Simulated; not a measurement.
All-electron atom: Mo I in [Kr] 4d5 5s1.

Calculated with a radial shooting solver on a logarithmic mesh with Libxc functionals: non-relativistic Kohn-Sham, LDA (Slater exchange, Perdew-Wang correlation), spin-polarised, spherical densities, point nucleus; open shells are filled with parallel spins first (spin-orbit coupling, left out, can overturn this in heavy ions); relativity is left out, which matters for an element this heavy.

Energy parts (hartree):
total: -3973.14495
kinetic: 3970.40889
electron-nucleus: -9466.20548
Hartree: 1640.01528
exchange-correlation: -117.36364

Orbitals (lengths in bohr, moments of r in powers of bohr):
orbital,occ.,eigenvalue (hartree),<1/r>,<r^4>
1s up,1,-709.2044,41.44,7.912e-06
1s down,1,-709.2038,41.44,7.911e-06
2s up,1,-98.48515,9.339,0.001503
2s down,1,-98.46661,9.340,0.001503
2p up,3,-90.77083,9.339,0.001007
2p down,3,-90.75664,9.340,0.001007
3s up,1,-16.66122,3.235,0.07712
3s down,1,-16.64791,3.235,0.07693
3p up,3,-13.69506,3.146,0.07998
3p down,3,-13.68055,3.146,0.07970
3d up,5,-8.24025,2.968,0.08295
3d down,5,-8.22098,2.969,0.08239
4s up,1,-2.25505,1.194,3.296
4s down,1,-2.15872,1.202,3.227
4p up,3,-1.41321,1.074,5.241
4p down,3,-1.31065,1.083,5.129
4d up,5,-0.18070,0.7056,50.78
4d down,0,-0.07263,0.6826,97.96
5s up,1,-0.16560,0.3585,344.5
5s down,0,-0.09309,0.3153,672.8

The highest occupied level is 5s up at -4.506 eV. The spin density at the nucleus is 4.416 e/bohr^3 (1s -0.014, 2s -0.355, 3s -0.019, 4s -1.168, 5s 5.973). The electron density at the nucleus is 5.153e+04 e/bohr^3. The density falls to 0.001 e/bohr^3 at r = 4.65 bohr. Spin moment in Bohr magnetons: 6. Virial ratio -V/T = 2.00069.

Run time: the calculation behind this took 0.29 s of wall time on one thread (processor not recorded).
